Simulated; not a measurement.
Calculated with an electronic-structure code (gas phase, PBE0-D4/def2-TZVP geometries, no zero-point term in ΔE). CCSD(T)/CBS is the MP2 limit (def2-TZVPP, def2-QZVPP) plus CCSD(T) − MP2 in def2-TZVPP, frozen cores. This one scheme is used for every species. Functionals use def2-TZVPP. Each species was taken in one conformer, which may not be the lowest.

Consider the formal exchange of groups at a B–F bond: `OBF` + `BC` → `BCBO` + H–F.

| level | ΔE (kJ/mol) | difference from CCSD(T)/CBS |
| --- | --- | --- |
| LDA (SPW92) | 129.7 | -1.1 |
| PBE-D4 | 128.8 | -2.0 |
| r2SCANh-D4 | 139.3 | 8.5 |
| ωB97X-V | 139.0 | 8.2 |
| ωB97M-V | 138.2 | 7.4 |
| B2PLYP | 144.0 | 13.2 |
| PBE | 132.8 | 2.0 |
| revPBE | 134.2 | 3.4 |
| BLYP | 147.8 | 17.0 |
| r2SCAN | 140.5 | 9.7 |
| LC-ωPBE | 137.0 | 6.2 |
| HF/def2-SVP | 171.2 | 40.4 |
| HF/def2-TZVPP | 163.3 | 32.5 |
| SCS-MP2/def2-TZVPP | 138.6 | 7.8 |
| CCSD(T)/def2-TZVPP | 134.9 | 4.1 |
| CCSD/CBS(def2) | 134.3 | 3.5 |
| CCSD(T)/CBS | 130.8 | 0 |

Largest T1 diagnostic among the species: 0.013.

In def2-TZVPP, CCSD(T) changes the Hartree–Fock value by −28.4 kJ/mol (the triples alone add −3.4 kJ/mol) and MP2 changes it by −30.8 kJ/mol. The D4 term adds −6.4 kJ/mol with B3LYP and −3.5 kJ/mol with PBE0; it sums over pairs of atoms, weighted by their polarisabilities, and B3LYP, whose exchange is more repulsive, gets the larger term. From BLYP to BHLYP (50 % exact exchange), in def2-TZVPP and without D4, ΔE moves by +4.5 kJ/mol.

B3LYP here is the variant with VWN-RPA as its local correlation; programs differ in this.

CCSD(T)/CBS has its own doubt, a few kJ/mol and more with outer-core shells, so smaller differences from it don't rank the levels.

Wall-clock times of runs on species here (2 to 10 atoms): CCSD(T)/def2-SVP single point (4 runs), 0.15 to 2.5 s each; PBE-D4/def2-TZVPP single point (4 runs), 0.2 to 2.2 s each; B97M-V/def2-TZVPP single point (4 runs), 0.45 to 8.5 s each; wB97M-V/def2-TZVPP single point (4 runs), 0.55 to 9.5 s each; PBE0-D4/def2-TZVP relaxation (4 runs), 0.76 to 30 s each; PBE0-D4/def2-TZVP vibrational analysis (4 runs), 1.2 to 99 s each. They ran on 2 threads of Arm Neoverse V2 (where recorded). Some hosts were shared with other jobs. The program was a development build.
